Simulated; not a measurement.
Results of a calculation; reference values are marked as such.
Pa II, configuration [Rn] 5f2 7s2.

Code: a radial shooting solver on a logarithmic mesh with Libxc functionals. Model: scalar-relativistic Kohn-Sham, PBE, spin-unpolarised, spherical densities, point nucleus.

Energy parts (eV):
total: -740305.23
kinetic: 867863.29
electron-nucleus: -1871020.36
Hartree: 275435.93
exchange-correlation: -12584.09

Orbitals (lengths in bohr, moments of r in powers of bohr; r(90%) holds 90 % of the orbital's charge):
orbital	occ.	eigenvalue (eV)	r(90%)	<1/r>
1s	2	-113062.0	0.0256	120.7
2s	2	-21056.78	0.0909	28.41
2p	6	-17547.96	0.0885	23.82
3s	2	-5301.151	0.221	10.48
3p	6	-4324.875	0.231	9.181
3d	10	-3466.573	0.217	8.530
4s	2	-1346.050	0.466	4.565
4p	6	-1027.180	0.506	4.023
4d	10	-702.2838	0.539	3.633
4f	14	-356.1308	0.562	3.287
5s	2	-301.8977	0.962	2.046
5p	6	-204.1692	1.09	1.765
5d	10	-100.3766	1.32	1.457
5f	2	-9.5125	2.54	0.8686
6s	2	-52.9738	2.14	0.8726
6p	6	-29.5628	2.66	0.6970
7s	2	-9.7403	5.38	0.3337

The highest occupied level is 5f at -9.513 eV. Summed over all electrons, <r^2> = 85.24 bohr^2, which gives a Langevin (diamagnetic) susceptibility term of -67.5 x 10^-6 cm^3/mol. The density falls to 0.001 e/bohr^3 at r = 5.03 bohr.

Run time: the calculation behind this took 0.34 s (wall time) on one thread (processor not recorded).
